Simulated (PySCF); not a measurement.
Radial density of Po⁷¹⁺ (polonium, charge +71)

UHF, [Ne] 3s2 3p1, 2P determinant. Calculation: PySCF 2.14, in an uncontracted even-tempered set (17 s from 22 bohr⁻², ratio 2.5; 12 p from 29 bohr⁻², ratio 2.5; 4 d from 110 bohr⁻², ratio 2.7; 4 f from 160 bohr⁻², ratio 2.7); the spin-free X2C one-electron Hamiltonian (Gaussian nucleus).

```json
{"r (bohr)": "0.0193", "4πr²ρ (e/bohr)": "94.69", "4πr²(ρα − ρβ)": "1.8756"}
{"r (bohr)": "0.0325", "4πr²ρ (e/bohr)": "116.2", "4πr²(ρα − ρβ)": "3.2275"}
{"r (bohr)": "0.0546", "4πr²ρ (e/bohr)": "129.9", "4πr²(ρα − ρβ)": "1.0959"}
{"r (bohr)": "0.0918", "4πr²ρ (e/bohr)": "49.07", "4πr²(ρα − ρβ)": "1.9328"}
{"r (bohr)": "0.154", "4πr²ρ (e/bohr)": "26.75", "4πr²(ρα − ρβ)": "7.9052"}
{"r (bohr)": "0.260", "4πr²ρ (e/bohr)": "3.562", "4πr²(ρα − ρβ)": "1.2488"}
{"r (bohr)": "0.437", "4πr²ρ (e/bohr)": "0.01815", "4πr²(ρα − ρβ)": "0.0050"}
```

Densities and radii are taken from the X2C orbitals without a picture-change correction, which distorts them close to the nucleus.

Spin-orbit coupling, absent here, splits the open shell strongly.
